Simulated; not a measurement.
Results of a calculation; reference values are marked as such.
Ionisation ladder of neptunium, from Np88+ to Np92+. Each ion is in the ground configuration listed by NIST, and IE = E(next ion) - E(this ion), with E = 0 for the bare nucleus. Code: a radial shooting solver on a logarithmic mesh with Libxc functionals. Model: scalar-relativistic Kohn-Sham, PBEsol, spin-polarised, spherical densities, finite nucleus; open shells are filled with parallel spins first (spin-orbit coupling, left out, can overturn this in heavy ions); Fermi nuclear charge, rms radius 5.7436 fm.

| species | configuration | IE, Delta-SCF (eV) | -e(HOMO) (eV) | HOMO | IE, NIST (eV) | kind | error (eV) |
|---|---|---|---|---|---|---|---|
| Np88+ | [He] 2s2 2p1 | 29272 | 29066 | 2p up | 32500 | theory | -3228.1 |
| Np89+ | [He] 2s2 | 33350 | 33180 | 2s | 33300 | theory | +49.9 |
| Np90+ | [He] 2s1 | 33811 | 33636 | 2s up | 33722 | theory | +88.5 |
| Np91+ | [He] | 133477 | 132768 | 1s | 132911 | theory | +566.1 |
| Np92+ | 1s1 | 135436 | 134721 | 1s up | 135202 | theory | +234.2 |

Reference values: NIST Atomic Spectra Database (exp. = measured, semi-emp. = semi-empirical, theory = theoretical value adopted there). Errors are taken from the NIST values before rounding. The ionisation energy per charge of the ion left behind rises most, in proportion, at Np91+ ([He]), from 371.55 to 1450.8 eV. Open shells are spherical and high-spin; term and fine-structure splittings are not resolved. Spin-orbit splitting is averaged out at the scalar-relativistic level.

Timing: 5 timed runs behind this needed 0.03 to 0.07 s of wall time each (median 0.05 s), on one thread (processor not recorded).
